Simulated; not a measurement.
The numbers below are computed, except where a source is named.
Q: Fr2+, 85 electrons, occupied as [Xe] 4f14 5d9 6s2 6p5 5f1 (not the ground configuration). Level of theory: scalar-relativistic Kohn-Sham, SCAN, spin-unpolarised, spherical densities, finite nucleus; meta-GGA in the generalised Kohn-Sham scheme; Fermi nuclear charge, rms radius 5.6951 fm (a radial shooting solver on a logarithmic mesh with Libxc functionals). Some entries of the table are withheld. Estimate them.

orbital,occ.,eigenvalue (eV),<r^2> (bohr^2),<1/r> (bohr^-1)
1s,2,-101448.7,0.0003057,111.3
2s,2,-18613.29,0.004596,26.23
2p,6,-15739.50,0.004005,22.51
3s,2,-4624.553,0.02944,9.711
3p,6,-3810.682,0.03100,8.645
3d,10,-3040.229,0.02578,8.061
4s,2,-1144.663,0.1381,4.207
4p,6,-877.1256,0.1593,3.751
4d,10,-585.6765,0.1762,3.383
4f,14,-270.5101,0.1860,(1)
5s,2,-247.8538,0.6270,1.839
5p,6,-168.5931,0.7990,1.594
5d,9,-80.0882,1.187,1.289
6s,2,-47.2967,3.254,(2)
6p,5,(3),4.882,0.6140
5f,1,-8.3142,6.948,0.5989

A: 
(1) 4f <1/r> (bohr^-1): 3.020
(2) 6s <1/r> (bohr^-1): 0.7638
(3) 6p eigenvalue (eV): -29.0718

Timing: the calculation behind this took 0.17 s of wall time on one thread (processor not recorded).
